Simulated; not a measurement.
Isolated molecules relaxed with PBE0-D4/def2-TZVP; ΔE leaves out vibrations. CCSD(T)/CBS is the MP2 limit (def2-TZVPP, def2-QZVPP) plus CCSD(T) − MP2 in def2-TZVPP, frozen cores. For Br outer-core shells are correlated without core-valence functions, which leaves a few kJ/mol of doubt a bond. Scalar relativity is left out up to krypton. One conformer a species, not always the lowest.

`[SiH3][CH2][AlH][Br]` + `FB(F)[SiH3]` → `[SiH3][CH2][AlH][SiH3]` + `FB(F)Br`  (redistribution)

```json
{"species": "`[SiH3][CH2][AlH][Br]`", "CCSD(T)/CBS(def2) energy (Eh)": "-3146.14648"}
{"species": "`FB(F)[SiH3]`", "CCSD(T)/CBS(def2) energy (Eh)": "-515.36446"}
{"species": "`[SiH3][CH2][AlH][SiH3]`", "CCSD(T)/CBS(def2) energy (Eh)": "-863.62381"}
{"species": "`FB(F)Br`", "CCSD(T)/CBS(def2) energy (Eh)": "-2797.85348"}
```

Question: Work out ΔE.

Answer: ΔE = (-863.62381) + (-2797.85348) − (-3146.14648) − (-515.36446) = 0.03365 Eh = +0.92 eV.

Largest T1 diagnostic among the species: 0.014.

From PBE to PBE0 (25 % exact exchange), in def2-TZVPP and without D4, ΔE moves by +0.04 eV. In def2-TZVPP, CCSD(T) changes the Hartree–Fock value by −0.15 eV (the triples alone add −0.02 eV) and MP2 changes it by −0.12 eV.

Wall-clock times of runs on species here (4 to 13 atoms): PBE0-D4/def2-TZVPP single point (4 runs), 1.6 to 6 s each; CCSD(T)/def2-TZVPP single point (4 runs), 11 s to 3.4 min each. They ran on 4 threads of Arm Neoverse N1 or Arm Neoverse V1. The hosts were shared, and the program was a development build.
